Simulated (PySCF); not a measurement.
C2H6B, charge +1, multiplicity 1. Atoms are numbered in the order given.

```xyz
9

C      0.0000     0.0000     1.4795
B      0.0000     0.0000     0.0000
C      0.0000     0.0000    -1.4795
H     -0.8929    -0.5155     1.8583
H      0.8929    -0.5155     1.8583
H      0.0000     1.0311     1.8583
H     -0.8929     0.5155    -1.8583
H      0.0000    -1.0311    -1.8583
H      0.8929     0.5155    -1.8583
```
Charge +1, spin multiplicity 1.

Geometry optimised at ωB97X-D3(BJ)/def2-TZVP. The multiplicity is an assumed one; other spin states were not compared. The isomer is the one that the SMILES or the coordinates give; other isomers of the formula were not compared.

Calculation: M06-2X/def2-TZVPD in PySCF.

Mulliken values depend strongly on the basis, most of all with diffuse functions as here. ESP charges are fitted to the potential on shells at 1.4 to 2.0 van der Waals radii. Atomic charges (e):

```json
[
 {"atom": "C1", "meta-Löwdin": "-0.48", "ESP fit": "-0.75", "Mulliken": "-0.49", "IAO": "-0.63"},
 {"atom": "B2", "meta-Löwdin": "0.66", "ESP fit": "0.79", "Mulliken": "0.16", "IAO": "0.76"},
 {"atom": "C3", "meta-Löwdin": "-0.48", "ESP fit": "-0.75", "Mulliken": "-0.49", "IAO": "-0.63"},
 {"atom": "H4", "meta-Löwdin": "0.22", "ESP fit": "0.28", "Mulliken": "0.30", "IAO": "0.25"},
 {"atom": "H5", "meta-Löwdin": "0.22", "ESP fit": "0.28", "Mulliken": "0.30", "IAO": "0.25"},
 {"atom": "H6", "meta-Löwdin": "0.22", "ESP fit": "0.29", "Mulliken": "0.30", "IAO": "0.25"},
 {"atom": "H7", "meta-Löwdin": "0.22", "ESP fit": "0.28", "Mulliken": "0.30", "IAO": "0.25"},
 {"atom": "H8", "meta-Löwdin": "0.22", "ESP fit": "0.29", "Mulliken": "0.30", "IAO": "0.25"},
 {"atom": "H9", "meta-Löwdin": "0.22", "ESP fit": "0.28", "Mulliken": "0.30", "IAO": "0.25"}
]
```
